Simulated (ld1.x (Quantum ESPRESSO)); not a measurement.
Yb: PAW pseudisation with PBE, scalar-relativistic reference atom.

```json
{"Element": "ytterbium", "Generator": "ld1.x (Quantum ESPRESSO) 7.5", "Type": "PAW", "Functional": "PBE", "Relativity": "scalar-relativistic", "Frozen core": "[Kr] 4d10 4f14", "Valence charge": "10", "Reference configuration": "5s2 5p6 5d0 6s0 6p0 (charge +2)", "Partial waves": "5s (bound): rcut 1.55, rcutus 1.88 bohr; 6s (bound, empty): rcut 1.55, rcutus 1.88 bohr; 5p (bound): rcut 2.25, rcutus 2.65 bohr; 6p (bound, empty): rcut 2.25, rcutus 2.65 bohr; 5d (bound, empty): rcut 2.35, rcutus 2.55 bohr; 5d channel at 0.95 Ry: rcut 2.35, rcutus 2.55 bohr", "Local potential": "all-electron potential smoothed inside 1.85 bohr (lloc = -1)", "Core correction": "Bessel-smoothed model core inside 1.15 bohr", "Augmentation charge": "BESSEL, radius 1.40 bohr"}
```

All-electron outer shells of the reference configuration (PBE, scalar-relativistic, ld1.x):

| shell | level (eV) | outermost node (bohr) | outermost maximum (bohr) |
| --- | --- | --- | --- |
| 5s | -69.72 | 0.58 | 1.07 |
| 5p | -42.15 | 0.62 | 1.24 |
| 4f | -17.63 | – | 0.49 |
| 6s | -15.26 | 1.45 | 2.90 |
| 5d | -13.38 | 0.70 | 1.85 |
| 6p | -10.45 | 1.75 | 3.58 |

(1) Is the overlap operator S = 1 + Σ q|β⟩⟨β| positive definite (Bessel basis up to 400 Ry)?

Answers

(1) No: its lowest eigenvalue is -0.801, in the d channel, so the generalised eigenproblem breaks down once the basis is large enough.

Test run stopped at test 1 of 7 (negative rho).

The ghost test of this file was not conclusive. Its overlap operator is not positive definite in a basis up to 400 Ry (lowest eigenvalue s -0.04, p -0.52, d -0.80), so the file is unfit for use: the generalised eigenproblem breaks down once the basis is large enough, and its test numbers describe a broken file.

The calculation behind this needed 1.5 s (wall time) on one thread (processor not recorded).
